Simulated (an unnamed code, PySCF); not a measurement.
B3LYP/LANL2DZ with its ECPs against CCSD(T) for [BrGe]+. Each level is taken at its own relaxed geometries (PySCF for B3LYP/LANL2DZ with its ECPs; the unnamed code for the rest; where no basis is named, def2-TZVP; correlated levels with the program's default frozen cores; DFT functionals carry a dispersion term only where D3 is named; B3LYP without a tag has the VWN-RPA local term).

The structure compared is the lowest at CCSD(T) among those that both levels reach and that pass the checks made (modes over 15 cm⁻¹, clear bonding, no singlet with degenerate open orbitals and, where defined, T1 under 0.022 for singlets or 0.03 for open shells and <S²> within 0.1 of the pure value). Its geometry at B3LYP/LANL2DZ with its ECPs:

```xyz
2

Ge     0.0695    -0.0532    -1.1652
Br    -0.0696     0.0533     1.1652
```
Charge +1, spin multiplicity 1.

```
quantity                            B3LYP/LANL2DZ with its ECPs  BLYP/6-31G*  B3LYP/6-31G*  HF/STO-3G  r2SCANh  CAM-B3LYP    MP2  CCSD(T)
----------------------------------  ---------------------------  -----------  ------------  ---------  -------  ---------  -----  -------
mean Br–Ge bond of the singlet (Å)                        2.337        2.265         2.237      2.160    2.200      2.200  2.191        ?
highest mode of the singlet (cm⁻¹)                          311          338           356        418      374        376    387        ?
```

Question: Estimate the withheld CCSD(T) values from the levels shown.

Answer: 
- mean Br–Ge bond of the singlet (Å), CCSD(T): 2.204
- highest mode of the singlet (cm⁻¹), CCSD(T): 376

B3LYP/LANL2DZ with its ECPs − CCSD(T): mean Br–Ge bond of the singlet (Å) +0.133; highest mode of the singlet (cm⁻¹) -66.

Singlets are restricted at B3LYP/LANL2DZ with its ECPs, MP2, CCSD(T). Singlets are unrestricted at BLYP/6-31G*, B3LYP/6-31G*, HF/STO-3G, r2SCANh, CAM-B3LYP. CCSD(T) started from a stationary point reached with r2SCANh/def2-TZVP; MP2 started from a stationary point reached with r2SCANh/def2-TZVP. Multiplicity 3 is left out (unconverged or unlike at the two levels, or too high above the lowest end found). 

CCSD(T) is a level with limits of its own, so these are differences from it and not errors. Atoms up to krypton are treated without relativity. Differences are taken before rounding.
Bonds are judged by distance (1.2 times the sum of covalent radii, 1.32 for bridging hydrogen, 1.5 where pieces are held stiffly; atoms across a flat four-ring of two O, N, S or halogen bridges, and doubly bridged s-block atoms, are not joined).
